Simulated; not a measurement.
The same molecule with X = O, S, Te. PBE0-D4/def2-TZVP geometries, multiplicity 1. Each molecule was computed in one conformer, which needn't be the lowest.

Elements past krypton have def2 core potentials.

```tsv
X	molecule	mean X–C bond length / Å	mean X–H bond length / Å	LUMO energy (B3LYP/def2-TZVPP) / eV	LUMO energy (ωB97M-V/def2-TZVPP) / eV	size of the dipole moment (PBE/def2-TZVPP) / D
S	`BNCS`	1.820	1.342	-0.40	1.67	2.18
Te	`BNC[TeH]`	2.173	1.657	-1.20	0.81	1.35
```

Give the row for X = O, `BNCO`. (An estimate is asked.)

The calculation gave: 
```csv
X,molecule,mean X–C bond length / Å,mean X–H bond length / Å,LUMO energy (B3LYP/def2-TZVPP) / eV,LUMO energy (ωB97M-V/def2-TZVPP) / eV,size of the dipole moment (PBE/def2-TZVPP) / D
O,`BNCO`,1.402,0.962,-0.31,1.72,0.45
```

From O to Te the mean X–C bond length rises at each step, by 0.771 Å in all; the mean X–H bond length rises at each step, by 0.695 Å in all; the LUMO energy (B3LYP/def2-TZVPP) falls at each step, by 0.89 eV in all; the LUMO energy (ωB97M-V/def2-TZVPP) falls at each step, by 0.91 eV in all. Bonds lengthen as the atom grows down the group. Dipoles are sizes alone, and their direction can turn along the series.

B3LYP here is the variant with VWN-RPA as its local correlation; programs differ in this.

Positive LUMOs are unbound, so they and the gaps depend on the basis.

Wall times of runs on species here (10 atoms): PBE0-D4/def2-TZVPP single point (3 runs), 2.6 to 4.1 s each on 2 to 4 threads; PBE0-D4/def2-TZVP vibrational analysis (2 runs), 1.9 to 2.9 min each on 2 threads. They ran on Arm Neoverse V1 or Intel Xeon Platinum 8375C. The hosts were shared, and the program was a development build.
